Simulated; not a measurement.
Values are calculated unless marked as measured or tabulated.
These are the eigenvalues of the occupied orbitals of an atom or ion with whole-number occupations (eV). Code: a radial shooting solver on a logarithmic mesh with Libxc functionals. Model: non-relativistic Kohn-Sham, LDA (Slater exchange, Perdew-Wang correlation), spin-unpolarised, spherical densities, point nucleus.

orbital  eigenvalue
1s        -119711.6
2s        -21384.76
2p        -20763.15
3s        -5775.376
3p        -5464.759
3d        -4882.416
4s        -1750.489
4p        -1602.667
4d        -1325.403
4f        -938.0316
5s        -618.7646
5p        -556.9755
5d        -445.8219
5f        -306.8410
6s        -291.6051

Which element is it, and in what charge state? The configuration may be excited.

Answer. Z = 100, fermium, charge +16: Fm16+ in [Hg] 5f4. The list shows which subshells hold electrons but not how many an open one holds; the 1s level, -4399.3 hartree, gives Z - s = 93.8 by -(Z - s)^2/2, which with screening narrows Z to a few neighbours, and the depths of the outer levels then fix element, charge and occupations together.

Run time: the calculation behind this took 0.13 s of wall time on one thread (processor not recorded).
